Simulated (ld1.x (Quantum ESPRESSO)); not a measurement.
Pseudopotential generation for Lu (Z = 71): TM, PBE, scalar-relativistic.

lutetium (Lu), norm-conserving Troullier–Martins (Kleinman–Bylander form), made with ld1.x (Quantum ESPRESSO) 7.5 (PBE, scalar-relativistic). Core [Kr] 4d10 4f14, reference 5s2 5p6 5d1 6s2 6p0. Waves: 5p (bound): rc 1.80 bohr; 5d (bound): rc 2.75 bohr; 5s (bound): rc 1.80 bohr. Local part: the s channel. Core correction: Bessel-smoothed model core inside 1.30 bohr.

Occupied shells without a wave of their own: 6s. They enter only through the test configuration that unscreens the potential, and ld1.x also counts them in the model core charge.

Q: Does the generator finish with these settings?

A: Yes, a potential is produced.

Q: Estimate the cutoffs (Ry, on a coarse ladder) from which the occupation-weighted sum of valence levels, in a spherical-Bessel basis at the reference potential, stays within 10 and 1 mRy of its value at 400 Ry.

A: 45 Ry and 70 Ry.

Q: Does the potential have ghost states?

A: No extra level below or beside the all-electron valence levels (p, d, s, f tested).

Q: Tests: 5s2 5p6 5d1 6s1 6p0; 5s2 5p6 5d1 6s0 6p0; 5s2 5p6 5d0 6s0 6p0; 5s2 5p6 5d0 6s2 6p0; 5s2 5p6 5d2 6s0 6p0; 5s2 5p6 5d0 6s2 6p1; 5s1 5p6 5d1 6s2 6p0. Which has the largest error in its energy relative to the reference configuration, and how large is it?

A: 5s2 5p6 5d0 6s0 6p0, with -5196 meV (all-electron minus pseudo) on +40.60 eV.

ld1.x takes every shell without a wave as core, so the model core holds the 6s electrons as well and exchange and correlation see them twice. This cancels in the reference configuration, but the file is broken for other ones, and its errors say nothing about a proper core correction.

The calculation behind this took 2.4 s (wall time) on one thread (processor not recorded).
